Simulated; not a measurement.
All-electron atom: Ac II in [Rn] 7s2. Method: scalar-relativistic Kohn-Sham, Slater X-alpha with alpha = 0.89, spin-unpolarised, spherical densities, finite nucleus; Fermi nuclear charge, rms radius 5.6697 fm; computed with a radial shooting solver on a logarithmic mesh with Libxc functionals.

Normalised radial functions P(r) = r R(r), r in bohr:

r              4f       5p       5d
0.0009044  0.0000   0.0039   0.0000
0.001061   0.0000   0.0050   0.0000
0.001245   0.0000   0.0065   0.0000
0.00145    0.0000   0.0083   0.0001
0.001701   0.0000   0.0107   0.0001
0.001997   0.0000   0.0139   0.0001
0.002343   0.0000   0.0179   0.0002
0.002728   0.0000   0.0228   0.0003
0.003201   0.0000   0.0293   0.0005
0.003756   0.0000   0.0376   0.0007
0.004408   0.0000   0.0481   0.0011
0.005132   0.0000   0.0605   0.0016
0.006022   0.0000   0.0767   0.0025
0.007067   0.0001   0.0967   0.0037
0.008294   0.0002   0.1210   0.0056
0.009655   0.0003   0.1484   0.0083
0.01133    0.0005   0.1819   0.0124
0.0133     0.0009   0.2198   0.0185
0.0156     0.0015   0.2610   0.0273
0.01816    0.0026   0.3009   0.0391
0.02132    0.0046   0.3403   0.0565
0.02502    0.0079   0.3713   0.0803
0.02936    0.0135   0.3865   0.1122
0.03417    0.0222   0.3780   0.1512
0.0401     0.0370   0.3356   0.2020
0.04706    0.0606   0.2512   0.2617
0.05523    0.0971   0.1218   0.3267
0.0643     0.1489  -0.0374   0.3868
0.07545    0.2278  -0.2249   0.4368
0.08854    0.3383  -0.3997   0.4575
0.1039     0.4862  -0.5159   0.4301
0.121      0.6631  -0.5278   0.3446
0.142      0.8832  -0.4040   0.1849
0.1666     1.1239  -0.1409  -0.0367
0.1955     1.3601   0.2108  -0.2873
0.2276     1.5494   0.5360  -0.5022
0.2671     1.6767   0.7496  -0.6397
0.3134     1.7010   0.7288  -0.6284
0.3678     1.6103   0.4389  -0.4409
0.4282     1.4273  -0.0317  -0.1177
0.5024     1.1627  -0.5983   0.3101
0.5896     0.8680  -1.0725   0.7310
0.6919     0.5885  -1.3242   1.0463
0.8055     0.3683  -1.3181   1.1874
0.9453     0.2000  -1.1044   1.1565
1.109      0.0949  -0.7875   0.9809
1.302      0.0386  -0.4791   0.7319
1.515      0.0140  -0.2566   0.4926
1.778      0.0040  -0.1120   0.2853
2.087      0.0009  -0.0402   0.1432
2.449      0.0002  -0.0116   0.0613
2.851      0.0000  -0.0028   0.0233
3.346      0.0000  -0.0005   0.0069
3.926      0.0000  -0.0001   0.0016
4.608      0.0000  0.0000   0.0003
5.364      0.0000  0.0000   0.0000
6.295      0.0000  0.0000   0.0000
7.387      0.0000  0.0000   0.0000
8.669      0.0000  0.0000   0.0000
10.09      0.0000  0.0000   0.0000
11.84      0.0000  0.0000   0.0000

4f: eigenvalue -323.73 eV, 0 radial nodes, <r> = 0.375 bohr, 90 % of the charge inside 0.583 bohr. 5p: eigenvalue -189.52 eV, 3 radial nodes at r = 0.0622, 0.178, 0.424 bohr, <r> = 0.797 bohr, 90 % of the charge inside 1.14 bohr. 5d: eigenvalue -93.082 eV, 2 radial nodes at r = 0.163, 0.448 bohr, <r> = 0.946 bohr, 90 % of the charge inside 1.38 bohr.

Run time: the calculation behind this took 0.21 s on one thread (processor not recorded).
